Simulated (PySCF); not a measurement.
Intended: CH3BeFO (SMILES C[O][Be][F]), singlet, at a GFN2-xTB geometry (such geometries of metal compounds can be far from the true shape), PySCF with HF/6-31G, IEF-PCM(water).

Input for PySCF:
```python
from pyscf import gto, scf, solvent

mol = gto.M(
    atom='''
Be   -0.50170052    0.21775493    0.59373805
F    -1.37139021    0.54353564    1.62744781
O     0.34935493   -0.12746198   -0.41553657
C     1.20617691   -0.49362905   -1.43003884
H     1.57146220    0.39576392   -1.95304373
H     2.06092456   -1.03979844   -1.01878504
H     0.68502638   -1.13733582   -2.14562809
''',
    basis='6-31g',
    verbose=4,
)

mf = scf.RHF(mol)
mf = mf.PCM()
mf.with_solvent.method = 'IEFPCM-SMD'
mf.with_solvent.eps = 78.3553
mf.kernel()
```

The log (banner, timings and long lists left out):

```
[INPUT]  6 H      2.060924560000  -1.039798440000  -1.018785040000 AA    3.894582981790  -1.964934276350  -1.925224705404 Bohr   0.0
[INPUT]  7 H      0.685026380000  -1.137335820000  -2.145628090000 AA    1.294512246302  -2.149253211458  -4.054649455274 Bohr   0.0

nuclear repulsion = 90.8123605594301
number of shells = 26
number of NR pGTOs = 100
number of NR cGTOs = 42
basis = 6-31g
ecp = {}

******** <class 'pyscf.solvent._attach_solvent.PCMRHF'> ********
method = PCMRHF
initial guess = minao
damping factor = 0
level_shift factor = 0
DIIS = <class 'pyscf.scf.diis.CDIIS'>
diis_start_cycle = 1
diis_space = 8
diis_damp = 0
SCF conv_tol = 1e-09
SCF conv_tol_grad = None
SCF max_cycles = 50
direct_scf = True
direct_scf_tol = 1e-13
******** <class 'pyscf.solvent.pcm.PCM'> (In testing) ********

WARN: PCM is an experimental feature. It is still in testing.
Features and APIs may be changed in the future.

lebedev_order = 29 (302 grids per sphere)
eps = 78.3553
frozen = False
Set gradient conv threshold to 3.16228e-05
Initial guess from minao.
Traceback (most recent call last):
  File "input.py", line 21, in <module>
  File "<string>", line 2, in kernel
  File "site-packages/pyscf/scf/hf.py", line 2099, in scf
  File "site-packages/pyscf/scf/hf.py", line 132, in kernel
  File "site-packages/pyscf/solvent/_attach_solvent.py", line 88, in get_veff
  File "site-packages/pyscf/solvent/ddcosmo.py", line 764, in kernel
  File "site-packages/pyscf/solvent/pcm.py", line 470, in _get_vind
  File "site-packages/pyscf/solvent/pcm.py", line 445, in build
RuntimeError: Unknown implicit solvent model: IEFPCM-SMD
```

### Question
Find the mistake and give the fix.

### Answer
The model's name is misspelt. The program stops before any SCF cycle: `RuntimeError: Unknown implicit solvent model: IEFPCM-SMD`. Mend: 'IEF-PCM'.
```diff
 mf = mf.PCM()
-mf.with_solvent.method = 'IEFPCM-SMD'
+mf.with_solvent.method = 'IEF-PCM'
 mf.with_solvent.eps = 78.3553
```
The mended run converges to -228.63240 Eh.
